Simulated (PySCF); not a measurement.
C$_{2}$H$_{8}$S$_{2}$Si (SMILES C[Si](C)(S)S), singlet, at a GFN2-xTB geometry; PBE0/6-31G, SS(V)PE(acetonitrile) (PySCF).

Input for PySCF:
```python
from pyscf import gto, scf, dft, solvent

mol = gto.Mole()
mol.atom = '''
    C    -1.35146882   -1.16209131   -1.16716395
    Si    0.05567012   -0.27547083   -0.24775450
    C     1.76061901   -1.02520021   -0.62455401
    S    -0.31720582   -0.33135737    1.89576304
    S     0.05641551    1.82589495   -0.77203489
    H    -2.32392566   -0.77522206   -0.87334459
    H    -1.34427330   -2.23011564   -0.96894568
    H    -1.25140257   -1.02203429   -2.23911366
    H     1.78095891   -2.09102553   -0.41578077
    H     2.54115729   -0.55467056   -0.03208941
    H     2.01281672   -0.88631800   -1.67134172
    H    -0.28449079   -1.64916086    1.99368970
    H    -0.19247855    2.27628649    0.44614664
'''
mol.basis = '6-31g'
mol.verbose = 4
mol.build()

mf = dft.RKS(mol)
mf.xc = 'pbe0'
mf = mf.PCM()
mf.with_solvent.method = 'SS(V)PE'
mf.with_solvent.eps = 35.688
mf.kernel()
```

Predict the main parts of the log of this PySCF run.


```
PySCF version 2.14.0

[INPUT] verbose = 4
[INPUT] num. atoms = 13
[INPUT] num. electrons = 66
[INPUT] charge = 0
[INPUT] spin (= nelec alpha-beta = 2S) = 0
[INPUT] symmetry False subgroup None
[INPUT] Mole.unit = angstrom
[INPUT] Symbol           X                Y                Z      unit          X                Y                Z       unit  Magmom
[INPUT]  1 C     -1.351468820000  -1.162091310000  -1.167163950000 AA   -2.553905935689  -2.196034307637  -2.205620207966 Bohr   0.0
[INPUT]  2 Si     0.055670120000  -0.275470830000  -0.247754500000 AA    0.105201280122  -0.520564424007  -0.468188151129 Bohr   0.0
[INPUT]  3 C      1.760619010000  -1.025200210000  -0.624554010000 AA    3.327087738603  -1.937347619747  -1.180236028899 Bohr   0.0
[INPUT]  4 S     -0.317205820000  -0.331357370000   1.895763040000 AA   -0.599432124918  -0.626174678656   3.582472942673 Bohr   0.0
[INPUT]  5 S      0.056415510000   1.825894950000  -0.772034890000 AA    0.106609863078   3.450441387726  -1.458934500709 Bohr   0.0
[INPUT]  6 H     -2.323925660000  -0.775222060000  -0.873344590000 AA   -4.391583031249  -1.464957379121  -1.650382087471 Bohr   0.0
[INPUT]  7 H     -1.344273300000  -2.230115640000  -0.968945680000 AA   -2.540308373565  -4.214307785709  -1.831041964780 Bohr   0.0
[INPUT]  8 H     -1.251402570000  -1.022034290000  -2.239113660000 AA   -2.364808128877  -1.931364898014  -4.231311579172 Bohr   0.0
[INPUT]  9 H      1.780958910000  -2.091025530000  -0.415780770000 AA    3.365524579004  -3.951465571174  -0.785711783161 Bohr   0.0
[INPUT] 10 H      2.541157290000  -0.554670560000  -0.032089410000 AA    4.802091317542  -1.048175447759  -0.060640196399 Bohr   0.0
[INPUT] 11 H      2.012816720000  -0.886318000000  -1.671341720000 AA    3.803672339745  -1.674898279272  -3.158378111360 Bohr   0.0
[INPUT] 12 H     -0.284490790000  -1.649160860000   1.993689700000 AA   -0.537609678061  -3.116462360752   3.767527510366 Bohr   0.0
[INPUT] 13 H     -0.192478550000   2.276286490000   0.446146640000 AA   -0.363731744353   4.301558047148   0.843094960995 Bohr   0.0

nuclear repulsion = 361.363436266063
number of shells = 47
number of NR pGTOs = 214
number of NR cGTOs = 73
basis = 6-31g
ecp = {}

******** <class 'pyscf.solvent._attach_solvent.PCMRKS'> ********
method = PCMRKS
initial guess = minao
damping factor = 0
level_shift factor = 0
DIIS = <class 'pyscf.scf.diis.CDIIS'>
diis_start_cycle = 1
diis_space = 8
diis_damp = 0
SCF conv_tol = 1e-09
SCF conv_tol_grad = None
SCF max_cycles = 50
direct_scf = True
direct_scf_tol = 1e-13
XC library pyscf.dft.libxc version 7.1.2
    S. Lehtola, C. Steigemann, M. J. T. Oliveira, and M. A. L. Marques,  SoftwareX 7, 1–5 (2018)
XC functionals = pbe0
    C. Adamo and V. Barone,  J. Chem. Phys. 110, 6158 (1999)
    M. Ernzerhof and G. E. Scuseria,  J. Chem. Phys. 110, 5029 (1999)
radial grids:
    Treutler-Ahlrichs [JCP 102, 346 (1995); DOI:10.1063/1.469408] (M4) radial grids

becke partition: Becke, JCP 88, 2547 (1988); DOI:10.1063/1.454033
pruning grids: <function nwchem_prune>
grids dens level: 3
symmetrized grids: False
atomic radii adjust function: <function treutler_atomic_radii_adjust>
small_rho_cutoff = 0
******** <class 'pyscf.solvent.pcm.PCM'> (In testing) ********

WARN: PCM is an experimental feature. It is still in testing.
Features and APIs may be changed in the future.

lebedev_order = 29 (302 grids per sphere)
eps = 35.688
frozen = False
Set gradient conv threshold to 3.16228e-05
Initial guess from minao.
tot grids = 163640
PCM E_diel = -0.000390840282035023
Solvent Energy = -0.000390840282035023
init E= -1166.58741517309
  HOMO = -0.292066156280919  LUMO = -0.00609866314069518  gap/eV = 7.78157
PCM E_diel = -0.0202801553274851
Solvent Energy = -0.0202801553274851
cycle= 1 E= -1166.25825330344  delta_E= 0.329  |g|= 0.466  |ddm|= 3.22
  HOMO = -0.240010888828173  LUMO = 0.0177820674203115  gap/eV = 7.01490
PCM E_diel = -0.0102407931644915
Solvent Energy = -0.0102407931644915
cycle= 2 E= -1166.26640394998  delta_E= -0.00815  |g|= 0.449  |ddm|= 1.17
  HOMO = -0.270933337359206  LUMO = 0.0169980864651509  gap/eV = 7.83501
PCM E_diel = -0.013243267688355
Solvent Energy = -0.013243267688355
cycle= 3 E= -1166.32673532091  delta_E= -0.0603  |g|= 0.0236  |ddm|= 0.542
  HOMO = -0.272031384909455  LUMO = 0.0170064909566638  gap/eV = 7.86512
PCM E_diel = -0.0138489081473247
Solvent Energy = -0.0138489081473247
cycle= 4 E= -1166.32686565828  delta_E= -0.00013  |g|= 0.0118  |ddm|= 0.0494
  HOMO = -0.271151022964357  LUMO = 0.0175586250627366  gap/eV = 7.85619
PCM E_diel = -0.0136867951315087
Solvent Energy = -0.0136867951315087
cycle= 5 E= -1166.32691070676  delta_E= -4.5e-05  |g|= 0.00115  |ddm|= 0.0191
  HOMO = -0.271107680683889  LUMO = 0.0176714764191268  gap/eV = 7.85808
PCM E_diel = -0.01369795642554
Solvent Energy = -0.01369795642554
cycle= 6 E= -1166.32691119153  delta_E= -4.85e-07  |g|= 0.000354  |ddm|= 0.00324
  HOMO = -0.271164290336185  LUMO = 0.0175994190630362  gap/eV = 7.85766
PCM E_diel = -0.0136983867746154
Solvent Energy = -0.0136983867746154
cycle= 7 E= -1166.32691124326  delta_E= -5.17e-08  |g|= 3.04e-05  |ddm|= 0.000742
  HOMO = -0.271159476006665  LUMO = 0.0176043190701376  gap/eV = 7.85766
PCM E_diel = -0.0136986686276226
Solvent Energy = -0.0136986686276226
cycle= 8 E= -1166.32691124364  delta_E= -3.8e-10  |g|= 6.88e-06  |ddm|= 8.1e-05
  HOMO = -0.271159326712552  LUMO = 0.0176042397012022  gap/eV = 7.85766
PCM E_diel = -0.0136986980489391
Solvent Energy = -0.0136986980489391
Extra cycle  E= -1166.32691124364  delta_E= -3.18e-12  |g|= 6.45e-06  |ddm|= 2.41e-05
converged SCF energy = -1166.32691124364
```
